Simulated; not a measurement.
Reaction (cleavage of the Si–B bond): `CB[SiH](O)[SiH3]` + H₂Te → `O[SiH]([SiH3])[TeH]` + `BC`

Program: an electronic-structure code. Geometries: PBE0-D4/def2-TZVP. ΔE: electronic, gas phase. CBS: MP2 limit from def2 TZ/QZ plus the TZ coupled-cluster correction, frozen cores. This one scheme is used for every species. DFT in def2-TZVPP. Elements past krypton have def2 core potentials. For Te outer-core shells are correlated without core-valence functions, which leaves a few kJ/mol of doubt a bond. One conformer a species, not always the lowest.

`CB[SiH](O)[SiH3]`:

Cartesian coordinates in Å:
```
C 1.625 1.110 -1.041
B 0.656 -0.097 -1.175
Si -1.120 -0.125 -0.248
O -2.228 -1.247 -0.772
Si -0.572 -0.438 2.029
H 1.357 1.870 -0.304
H 2.667 0.808 -0.895
H 1.610 1.597 -2.030
H 1.019 -1.045 -1.821
H -1.817 1.189 -0.336
H -1.883 -2.106 -1.019
H 0.162 -1.720 2.230
H -1.787 -0.465 2.888
H 0.312 0.669 2.493
```

H₂Te:

```xyz
3

Te   -0.750   -0.058    0.198
H     0.443   -1.141   -0.184
H     0.307    1.199   -0.014
```

`O[SiH]([SiH3])[TeH]`:

Z-matrix (Å, degrees):
```
Si
Si 1 2.341
Te 1 2.503 2 106.3
O 1 1.650 2 113.5 3 -125.5
H 1 1.483 2 112.8 3 115.2
H 2 1.489 1 108.6 3 56.8
H 2 1.486 1 109.5 3 -62.1
H 2 1.488 1 111.8 3 176.6
H 3 1.659 1 91.5 2 -32.6
H 4 0.959 1 117.2 2 74.7
```

`BC`:

Z-matrix (Å, degrees):
```
C
B 1 1.548
H 1 1.091 2 115.2
H 1 1.105 2 103.3 3 -114.8
H 1 1.091 2 115.2 3 130.4
H 2 1.199 1 120.9 3 -157.0
H 2 1.199 1 120.9 3 26.7
```

**Question.** Is it downhill or uphill in electronic energy at CCSD(T)/CBS, and by how much? (Best estimate.)

**Answer.** The program gave: Downhill: ΔE = -0.96 eV.

**Question.** What do these levels give: PBE-D4, r2SCAN-D4, ωB97X-V, ωB97M-V, SCS-MP2/def2-TZVPP, HF/def2-QZVPP? (Best estimate.)

**Answer.** The program gave: PBE-D4 -0.83, r2SCAN-D4 -0.88, ωB97X-V -0.87, ωB97M-V -0.91, SCS-MP2/def2-TZVPP -0.97, HF/def2-QZVPP -0.96 eV.

Largest T1 diagnostic among the species: 0.013.

From PBE to PBE0 (25 % exact exchange), in def2-TZVPP and without D4, ΔE moves by −0.05 eV.

Wall times of runs on species here (3 to 14 atoms): PBE-D4/def2-TZVPP single point (4 runs), 0.3 to 3 s each on 2 to 4 threads; r2SCAN-D4/def2-TZVPP single point (4 runs), 0.6 to 5.5 s each on 2 to 4 threads; wB97X-V/def2-TZVPP single point (4 runs), 0.75 to 10 s each on 2 to 4 threads; wB97M-V/def2-TZVPP single point (4 runs), 0.95 to 15 s each on 2 to 4 threads; MP2/def2-QZVPP single point (2 runs), 11 to 29 s each on 4 threads; PBE0-D4/def2-TZVP vibrational analysis (3 runs), 1.5 to 83 s each on 2 to 4 threads. The processor was Arm Neoverse V2 (where recorded). Some hosts were shared, and the program was a development build.
